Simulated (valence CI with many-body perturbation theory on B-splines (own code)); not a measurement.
# Lr XCVII: E2, M1 decay

Method: configuration interaction combined with many-body perturbation theory (CI+MBPT): five valence electrons over a frozen Dirac-Fock core [He], radial functions for each j: 9 s, 9 p, 8 d, 6 f, 3 g, 1 h, with the one-electron correlation potential Σ1 (screened to all orders), the two-electron term Σ2, the three-electron term Σ3, Breit, model QED; selected single and double excitations, second order for the rest (own B-spline code, finite nucleus).

The last digits are not significant, and no measured levels were compared; by estimate large intervals hold to a few tenths of a per cent, small ones and those within an open d or f shell to about a per cent. Among the levels kept, up to 1500 cm⁻¹ of a level comes from second order outside the variational space, and about a tenth of that is noise between levels of different J, which matters for small intervals.

Lines 1 to 50 of 76 in falling wavelength, among levels below 26930 eV, chosen from the decays that carry over 1 % of a level's rate. Wavelengths and rates use the calculated energies. Electric multipoles are in the length gauge, E1 and E2 with the static RPA response of the core. S is in atomic units (e²a₀⁴ for E2 and M2, e²a₀⁶ for E3), for M1 in squared Bohr magnetons. Weak lines are less certain than strong ones. Lines between different terms over intervals too small for the method are left out, as are lines whose strength nearly cancels. The highest levels of a list are the least certain.

Levels are named by their leading jj configuration (3d3/2^4 stands for four electrons in 3d with j = 3/2), which in mixed levels can hold well under half, so a name can repeat and another be missing. Letters in brackets count levels of one name in rising energy.

```csv
λ vac (Å),Upper,Lower,Type,A (s⁻¹),S (a.u.)
1.764,(2s^2 2p1/2 2p3/2^2) J=3/2,(2s^2 2p1/2^2 2p3/2) J=3/2,M1,2.83e+12,2.30e+00
1.760,(2s^2 2p1/2 2p3/2^2) J=5/2,(2s^2 2p1/2^2 2p3/2) J=3/2,M1,4.67e+11,5.66e-01
1.760,(2s^2 2p1/2 2p3/2^2) J=5/2,(2s^2 2p1/2^2 2p3/2) J=3/2,E2,7.89e+10,7.13e-06
1.757,(2s^2 2p1/2 2p3/2 3p3/2) J=5/2 [a],(2s^2 2p1/2^2 3p3/2) J=3/2,M1,1.78e+12,2.15e+00
1.756,(2s^2 2p1/2 2p3/2 3p3/2) J=1/2 [a],(2s^2 2p1/2^2 3p3/2) J=3/2,M1,1.34e+12,5.38e-01
1.755,(2s^2 2p1/2 2p3/2 3d5/2) J=7/2 [a],(2s^2 2p1/2^2 3d5/2) J=5/2,M1,1.66e+12,2.66e+00
1.755,(2s^2 2p1/2 2p3/2 3p3/2) J=3/2 [a],(2s^2 2p1/2^2 3p3/2) J=3/2,M1,7.59e+11,6.08e-01
1.755,(2s^2 2p1/2 2p3/2 3p1/2) J=1/2,(2s^2 2p1/2^2 3p1/2) J=1/2,M1,1.91e+12,7.66e-01
1.754,(2s^2 2p3/2^3) J=3/2,(2s^2 2p1/2 2p3/2^2) J=1/2,M1,7.12e+11,5.71e-01
1.754,(2s^2 2p1/2 2p3/2 3p1/2) J=3/2 [a],(2s^2 2p1/2^2 3p1/2) J=1/2,M1,1.32e+12,1.06e+00
1.753,(2s^2 2p1/2 2p3/2 3d5/2) J=9/2,(2s^2 2p1/2^2 3d5/2) J=5/2,E2,4.35e+10,6.43e-06
1.744,(2s^2 2p1/2 2p3/2 3p3/2) J=3/2 [b],(2s^2 2p1/2^2 3p3/2) J=3/2,M1,1.16e+12,9.16e-01
1.736,(2s^2 2p1/2 2p3/2^2) J=1/2,(2s^2 2p1/2^2 2p3/2) J=3/2,M1,1.46e+12,5.66e-01
1.736,(2s^2 2p1/2 2p3/2^2) J=1/2,(2s^2 2p1/2^2 2p3/2) J=3/2,E2,6.04e+10,1.70e-06
1.731,(2s^2 2p3/2^3) J=3/2,(2s^2 2p1/2 2p3/2^2) J=5/2,M1,7.42e+11,5.70e-01
1.731,(2s^2 2p3/2^3) J=3/2,(2s^2 2p1/2 2p3/2^2) J=5/2,E2,1.29e+11,7.13e-06
1.729,(2s^2 2p1/2 2p3/2 3p1/2) J=3/2 [b],(2s^2 2p1/2^2 3p1/2) J=1/2,M1,6.01e+11,4.61e-01
1.727,(2s^2 2p3/2^3) J=3/2,(2s^2 2p1/2 2p3/2^2) J=3/2,M1,2.94e+12,2.24e+00
0.7440,(2s^2 2p1/2 2p3/2 3p1/2) J=1/2,(2s^2 2p1/2 2p3/2^2) J=1/2,M1,6.71e+11,2.05e-02
0.7438,(2s^2 2p1/2 2p3/2 3p1/2) J=3/2 [a],(2s^2 2p1/2 2p3/2^2) J=1/2,E2,1.62e+12,1.32e-06
0.7438,(2s^2 2p1/2 2p3/2 3p1/2) J=3/2 [a],(2s^2 2p1/2 2p3/2^2) J=1/2,M1,3.76e+11,2.29e-02
0.7435,(2s^2 2p1/2 2p3/2 3p1/2) J=5/2,(2s^2 2p1/2 2p3/2^2) J=1/2,E2,3.65e+12,4.45e-06
0.7406,(2s^2 2p1/2^2 3p1/2) J=1/2,(2s^2 2p1/2^2 2p3/2) J=3/2,E2,1.87e+13,7.44e-06
0.7406,(2s^2 2p1/2^2 3p1/2) J=1/2,(2s^2 2p1/2^2 2p3/2) J=3/2,M1,2.02e+12,6.09e-02
0.7397,(2s^2 2p1/2 2p3/2 3p1/2) J=1/2,(2s^2 2p1/2 2p3/2^2) J=5/2,E2,3.79e+12,1.50e-06
0.7395,(2s^2 2p1/2 2p3/2 3p1/2) J=3/2 [a],(2s^2 2p1/2 2p3/2^2) J=5/2,M1,1.30e+12,7.79e-02
0.7395,(2s^2 2p1/2 2p3/2 3p1/2) J=3/2 [a],(2s^2 2p1/2 2p3/2^2) J=5/2,E2,3.56e+11,2.82e-07
0.7394,(2s^2 2p1/2 2p3/2 3p1/2) J=3/2 [b],(2s^2 2p1/2 2p3/2^2) J=1/2,E2,2.03e+12,1.61e-06
0.7392,(2s^2 2p1/2 2p3/2 3p1/2) J=5/2,(2s^2 2p1/2 2p3/2^2) J=5/2,E2,1.05e+13,1.25e-05
0.7392,(2s^2 2p1/2 2p3/2 3p1/2) J=5/2,(2s^2 2p1/2 2p3/2^2) J=5/2,M1,9.60e+11,8.63e-02
0.7390,(2s^2 2p1/2 2p3/2 3p1/2) J=1/2,(2s^2 2p1/2 2p3/2^2) J=3/2,E2,5.69e+12,2.24e-06
0.7390,(2s^2 2p1/2 2p3/2 3p1/2) J=1/2,(2s^2 2p1/2 2p3/2^2) J=3/2,M1,1.72e+12,5.14e-02
0.7388,(2s^2 2p1/2 2p3/2 3p1/2) J=3/2 [a],(2s^2 2p1/2 2p3/2^2) J=3/2,E2,1.08e+13,8.47e-06
0.7385,(2s^2 2p1/2 2p3/2 3p1/2) J=5/2,(2s^2 2p1/2 2p3/2^2) J=3/2,E2,2.64e+12,3.11e-06
0.7351,(2s^2 2p1/2 2p3/2 3p1/2) J=3/2 [b],(2s^2 2p1/2 2p3/2^2) J=5/2,E2,1.02e+13,7.86e-06
0.7351,(2s^2 2p1/2 2p3/2 3p1/2) J=3/2 [b],(2s^2 2p1/2 2p3/2^2) J=5/2,M1,3.35e+11,1.98e-02
0.7344,(2s^2 2p1/2 2p3/2 3p1/2) J=3/2 [b],(2s^2 2p1/2 2p3/2^2) J=3/2,E2,1.31e+12,1.00e-06
0.7344,(2s^2 2p1/2 2p3/2 3p1/2) J=3/2 [b],(2s^2 2p1/2 2p3/2^2) J=3/2,M1,9.56e+11,5.62e-02
0.6660,(2s 2p1/2^2 2p3/2 3p3/2) J=7/2,(2s 2p1/2^2 2p3/2^2) J=3/2,E2,7.50e+11,7.02e-07
0.6597,(2s 2p1/2^2 2p3/2 3p3/2) J=7/2,(2s 2p1/2^2 2p3/2^2) J=5/2,E2,7.13e+12,6.36e-06
0.6597,(2s^2 2p1/2 2p3/2 3p3/2) J=3/2 [b],(2s^2 2p1/2 2p3/2^2) J=1/2,E2,4.15e+12,1.85e-06
0.6595,(2s^2 2p1/2 2p3/2 3p3/2) J=5/2 [b],(2s^2 2p1/2 2p3/2^2) J=1/2,E2,4.23e+12,2.83e-06
0.6589,(2s 2p1/2^2 2p3/2 3p3/2) J=1/2 [b],(2s 2p1/2^2 2p3/2^2) J=3/2,E2,1.25e+13,2.78e-06
0.6585,(2s^2 2p1/2^2 3p3/2) J=3/2,(2s^2 2p1/2^2 2p3/2) J=3/2,E2,1.06e+13,4.68e-06
0.6581,(2s^2 2p1/2 2p3/2 3p3/2) J=5/2 [a],(2s^2 2p1/2 2p3/2^2) J=5/2,E2,1.68e+12,1.11e-06
0.6579,(2s^2 2p1/2 2p3/2 3p3/2) J=1/2 [a],(2s^2 2p1/2 2p3/2^2) J=5/2,E2,2.43e+12,5.35e-07
0.6578,(2s^2 2p1/2 2p3/2 3p3/2) J=3/2 [a],(2s^2 2p1/2 2p3/2^2) J=5/2,E2,5.76e+12,2.53e-06
0.6577,(2s^2 2p1/2 2p3/2 3p3/2) J=7/2,(2s^2 2p1/2 2p3/2^2) J=5/2,E2,7.60e+12,6.68e-06
0.6575,(2s^2 2p1/2 2p3/2 3p3/2) J=5/2 [a],(2s^2 2p1/2 2p3/2^2) J=3/2,E2,6.75e+12,4.45e-06
0.6574,(2s^2 2p1/2 2p3/2 3p3/2) J=1/2 [a],(2s^2 2p1/2 2p3/2^2) J=3/2,E2,6.15e+12,1.35e-06
```

Cost: the calculation behind this took 3.7 min on one thread of Intel Xeon Platinum 8259CL (Skylake/Cascade Lake). The host was shared with other jobs, which can slow a run.
